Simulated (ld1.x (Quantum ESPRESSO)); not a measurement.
Building the ultrasoft potential for phosphorus (PBE, scalar-relativistic).

phosphorus (P), ultrasoft, made with ld1.x (Quantum ESPRESSO) 7.5 (PBE, scalar-relativistic). Core [Ne], reference 3s2 3p2.5 (charge +0.5). Waves: 3s (bound): rcut 1.15, rcutus 1.40 bohr; 3s channel at -0.1 Ry: rcut 1.15, rcutus 1.40 bohr; 3p (bound): rcut 1.10, rcutus 1.30 bohr; 3p channel at 2.15 Ry: rcut 1.10, rcutus 1.30 bohr. Local part: all-electron potential smoothed inside 1.15 bohr (lloc = -1). Core correction: none. Augmentation charge: PSQ, radius 0.90 bohr.

All-electron outer shells of the reference configuration (PBE, scalar-relativistic, ld1.x):

```csv
shell,level (eV),outermost node (bohr),outermost maximum (bohr)
3s,-18.43,0.65,1.56
3p,-9.67,0.64,1.79
```

Question: Does this generation succeed?

Answer: No. ld1.x (Quantum ESPRESSO) 7.5 stopped with "chargeps: negative rho": the spherical valence density built from the smooth waves and the augmentation charge turned negative at some radius.

The run behind this lasted 0.08 s of wall time on one thread (processor not recorded).
